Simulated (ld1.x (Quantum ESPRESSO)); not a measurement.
**Pseudopotential generation for arsenic: ultrasoft, PBE, fully relativistic.**

* Element: As (Z = 33)
* Generator: ld1.x (Quantum ESPRESSO) 7.5
* Type: ultrasoft
* Functional: PBE
* Relativity: fully relativistic
* Frozen core: [Ar] 3d10
* Valence charge: 5
* Reference configuration: 4s2 4p3
* Partial waves: 4s (bound): rcut 1.50, rcutus 1.60 bohr; 4s channel at 0.35 Ry: rcut 1.50, rcutus 1.60 bohr; 4p (bound): rcut 1.05, rcutus 1.45 bohr; 4p channel at 2 Ry: rcut 1.05, rcutus 1.45 bohr; 4d channel at 0.25 Ry: rcut 1.20, rcutus 1.65 bohr; 4d channel at 0.9 Ry: rcut 1.20, rcutus 1.65 bohr
* Local potential: all-electron potential smoothed inside 1.50 bohr (lloc = -1)
* Core correction: none
* Augmentation charge: PSQ, inside the norm-conserving radii

Open shells are filled in proportion to 2j + 1 (rel_dist='average').

All-electron outer shells of the reference configuration (PBE, scalar-relativistic, ld1.x):

```json
{"shell": "3p", "level (eV)": "-133.68", "outermost node (bohr)": "0.22", "outermost maximum (bohr)": "0.52"}
{"shell": "3d", "level (eV)": "-40.65", "outermost node (bohr)": "–", "outermost maximum (bohr)": "0.47"}
{"shell": "4s", "level (eV)": "-14.49", "outermost node (bohr)": "0.73", "outermost maximum (bohr)": "1.61"}
{"shell": "4p", "level (eV)": "-5.19", "outermost node (bohr)": "0.78", "outermost maximum (bohr)": "2.00"}
```

(1) Estimate the cutoffs (Ry, on a coarse ladder) from which the occupation-weighted sum of valence levels, in a spherical-Bessel basis at the reference potential, stays within 10 and 1 mRy of its value at 400 Ry.

(2) Does the potential have ghost states?

(3) Is the overlap operator S = 1 + Σ q|β⟩⟨β| positive definite (Bessel basis up to 400 Ry)?

Results:

(1) 18 Ry and 30 Ry.

(2) Ghost states, extra bound levels that the all-electron valence spectrum of the same l lacks: d3/2 at -38.9 eV, d5/2 at -38.5 eV. A true bound ghost makes a file unfit for plane-wave use.

(3) Yes: its lowest eigenvalue is 0.41 (s channel).

Its largest configuration-test error is -64 meV (4s2 4p0). Test run stopped at test 5 of 7 (negative rho).

Time and hardware: the run behind this took 2 s of wall time on one thread (processor not recorded).
